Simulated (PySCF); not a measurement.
B3LYP has the VWN-RPA correlation part, as in Gaussian. 

Method: B3LYP-D3(BJ)/def2-TZVP // PBE0-D4/def2-TZVP run with PySCF.

```python
import json, numpy as np
from pyscf import gto, dft
from fastk import lowrank_exchange
atoms = """
C     -0.632908    -0.032700    -0.051867
Al     1.228317    -0.611590    -0.304128
H     -0.760610     0.970927    -0.474187
H     -1.374961    -0.693257    -0.502405
H     -0.845006     0.042989     1.021153
H      2.385166     0.323632     0.311435
"""
def scf(charge, spin, dm0=None):
    mol = gto.M(atom=atoms, basis='def2-tzvp', ecp={}, charge=charge, spin=spin, verbose=4, max_memory=5040)
    mf = dft.KS(mol, xc='b3lyp').density_fit(auxbasis="def2-universal-jkfit")
    mf.disp = 'd3bj'
    mf.grids.level = 3
    mf.conv_tol = 1e-8
    mf.max_cycle = 60
    mf.kernel(dm0)
    if not mf.converged:
        mf = mf.newton().run(mf.mo_coeff, mf.mo_occ).undo_soscf()
    return mf
mf = scf(0, 1)
lowrank_exchange(mf)  # same exchange matrices as the stock routine, built faster for response steps
mo, _, stable, _ = mf.stability(return_status=True)
if not stable:
    mf.kernel(mf.make_rdm1(mo, mf.mo_occ))
e, occ = np.ravel(mf.mo_energy), np.ravel(mf.mo_occ)
ev = 27.211386245988
occupied, empty = np.sort(e[occ > 0]) * ev, np.sort(e[occ == 0]) * ev
print("highest occupied levels (eV):", np.round(occupied[-6:], 3))
print("lowest empty levels (eV):", np.round(empty[:6], 3))
res = dict(converged=bool(mf.converged), energy=mf.e_tot, dispersion=float(mf.get_dispersion()) if mf.do_disp() else 0.0, nlc=bool(mf.do_nlc()), nao=mf.mol.nao, cycles=mf.cycles,
           occupied=occupied[-8:].tolist(), empty=empty[:8].tolist(), dipole=mf.dip_moment().tolist(), s2=float(mf.spin_square()[0]),
           mulliken=mf.mulliken_pop(verbose=3)[1].tolist(), meta_lowdin=mf.mulliken_meta(verbose=3)[1].tolist())
res["spin_pop"] = mf.mulliken_spin_pop(verbose=3)[1].tolist()
json.dump(res, open("result.json", "w"))
```

Output (fastk is a local helper that only speeds up exchange builds; the second block of atomic charges is the meta-Löwdin one):

```
nuclear repulsion = 44.3993961770382
number of shells = 40
number of NR pGTOs = 141
number of NR cGTOs = 92
basis = def2-tzvp
ecp = {}

******** <class 'pyscf.df.df_jk.DFUKS'> ********
method = DFUKS
initial guess = minao
damping factor = 0
level_shift factor = 0
DIIS = <class 'pyscf.scf.diis.CDIIS'>
diis_start_cycle = 1
diis_space = 8
diis_damp = 0
SCF conv_tol = 1e-08
SCF conv_tol_grad = None
SCF max_cycles = 60
direct_scf = False
number electrons alpha = 12  beta = 11
XC library pyscf.dft.libxc version 7.1.2
    S. Lehtola, C. Steigemann, M. J. T. Oliveira, and M. A. L. Marques,  SoftwareX 7, 1–5 (2018)
XC functionals = b3lyp
    P. J. Stephens, F. J. Devlin, C. F. Chabalowski, and M. J. Frisch,  J. Phys. Chem. 98, 11623 (1994)
radial grids:
    Treutler-Ahlrichs [JCP 102, 346 (1995); DOI:10.1063/1.469408] (M4) radial grids

becke partition: Becke, JCP 88, 2547 (1988); DOI:10.1063/1.454033
grids dens level: 3
symmetrized grids: False
small_rho_cutoff = 0
tot grids = 72536
******** <class 'pyscf.df.df.DF'> ********
auxbasis = def2-universal-jkfit
Calc dispersion correction with DFTD3.
Parameters: xc=b3lyp, version=d3bj, atm=False
init E= -282.791750088732
  alpha nocc = 12  HOMO = -0.146382623032956  LUMO = -0.073316540900052
  beta  nocc = 11  HOMO = -0.33023579206462  LUMO = -0.146382623032959

WARN: HOMO -0.146382623032956 >= LUMO -0.146382623032959

cycle= 1 E= -282.889745348138  delta_E= -0.098  |g|= 0.311  |ddm|= 1.35
  alpha nocc = 12  HOMO = -0.166371742599964  LUMO = -0.0483948192445034
  beta  nocc = 11  HOMO = -0.219992326150052  LUMO = -0.0859153586804133
  HOMO = -0.1663717426  LUMO = -0.0859153586804  gap/eV = 2.18933
cycle= 2 E= -282.84046964283  delta_E= 0.0493  |g|= 0.422  |ddm|= 0.624
  alpha nocc = 12  HOMO = -0.183745080586203  LUMO = -0.0509485274484192
  beta  nocc = 11  HOMO = -0.281136250312798  LUMO = -0.0910800394392162
  HOMO = -0.183745080586  LUMO = -0.0910800394392  gap/eV = 2.52154
cycle= 3 E= -282.942440666116  delta_E= -0.102  |g|= 0.027  |ddm|= 0.353
  alpha nocc = 12  HOMO = -0.183766660868947  LUMO = -0.0495904106377658
  beta  nocc = 11  HOMO = -0.282561903536973  LUMO = -0.086637820467196
  HOMO = -0.183766660869  LUMO = -0.0866378204672  gap/eV = 2.64301
cycle= 4 E= -282.942995050495  delta_E= -0.000554  |g|= 0.00792  |ddm|= 0.0431
  alpha nocc = 12  HOMO = -0.185101665357511  LUMO = -0.0498746238686074
  beta  nocc = 11  HOMO = -0.282376783570733  LUMO = -0.0860915548443941
  HOMO = -0.185101665358  LUMO = -0.0860915548444  gap/eV = 2.69420
cycle= 5 E= -282.943038631117  delta_E= -4.36e-05  |g|= 0.00139  |ddm|= 0.0177
  alpha nocc = 12  HOMO = -0.184908890429451  LUMO = -0.04968461319163
  beta  nocc = 11  HOMO = -0.282202907646273  LUMO = -0.0854571267704642
  HOMO = -0.184908890429  LUMO = -0.0854571267705  gap/eV = 2.70622
cycle= 6 E= -282.943040424987  delta_E= -1.79e-06  |g|= 0.00037  |ddm|= 0.00358
  alpha nocc = 12  HOMO = -0.184990418273795  LUMO = -0.0497366996541366
  beta  nocc = 11  HOMO = -0.282309604863663  LUMO = -0.0854059419122599
  HOMO = -0.184990418274  LUMO = -0.0854059419123  gap/eV = 2.70983
cycle= 7 E= -282.943040594456  delta_E= -1.69e-07  |g|= 7.05e-05  |ddm|= 0.00126
  alpha nocc = 12  HOMO = -0.184985586761435  LUMO = -0.0497265494933359
  beta  nocc = 11  HOMO = -0.282298723821135  LUMO = -0.0853869269421033
  HOMO = -0.184985586761  LUMO = -0.0853869269421  gap/eV = 2.71022
cycle= 8 E= -282.943040600935  delta_E= -6.48e-09  |g|= 2.07e-05  |ddm|= 0.000182
  alpha nocc = 12  HOMO = -0.184986956458872  LUMO = -0.049727666691318
  beta  nocc = 11  HOMO = -0.282301979212669  LUMO = -0.0853871583431847
  HOMO = -0.184986956459  LUMO = -0.0853871583432  gap/eV = 2.71025
Extra cycle  E= -282.943040601489  delta_E= -5.54e-10  |g|= 1.02e-05  |ddm|= 4.71e-05
converged SCF energy = -282.943040601489  <S^2> = 0.75175482  2S+1 = 2.0017541
uhf_internal: lowest eigs of H = [0.14319534 0.29026764 0.31854464]
<class 'pyscf.df.df_jk.DFUKS'> wavefunction is stable in the internal stability analysis
highest occupied levels (eV): [-10.834 -10.565 -10.109  -8.022  -7.682  -5.034]
lowest empty levels (eV): [-2.324 -1.767 -1.353  0.419  0.556  1.704]
Calc dispersion correction with DFTD3.
Parameters: xc=b3lyp, version=d3bj, atm=False
Dipole moment(X, Y, Z, Debye): -0.63701, -0.14834, -0.12001
 ** Mulliken atomic charges   ( Nelec_alpha | Nelec_beta ) **
charge of  0C =     -0.51956  (     3.29496      3.22460 )
charge of  1Al =      0.27151  (     6.76944      5.95905 )
charge of  2H =      0.11918  (     0.44455      0.43626 )
charge of  3H =      0.12694  (     0.43443      0.43862 )
charge of  4H =      0.11880  (     0.44459      0.43660 )
charge of  5H =     -0.11688  (     0.61202      0.50486 )
 ** Mulliken pop alpha/beta on meta-lowdin orthogonal AOs **
 ** Mulliken atomic charges   ( Nelec_alpha | Nelec_beta ) **
charge of  0C =     -0.63561  (     3.35985      3.27576 )
charge of  1Al =      0.41227  (     6.70464      5.88309 )
charge of  2H =      0.12548  (     0.44171      0.43282 )
charge of  3H =      0.12250  (     0.43716      0.44033 )
charge of  4H =      0.12564  (     0.44135      0.43301 )
charge of  5H =     -0.15028  (     0.61529      0.53499 )
 ** Mulliken Spin Density (per atom)  **
spin density of  0 C =      0.07036
spin density of  1 Al =      0.81039
spin density of  2 H =      0.00829
spin density of  3 H =     -0.00419
spin density of  4 H =      0.00799
spin density of  5 H =      0.10716
```

Cost: about 40 core-seconds (a rough figure).
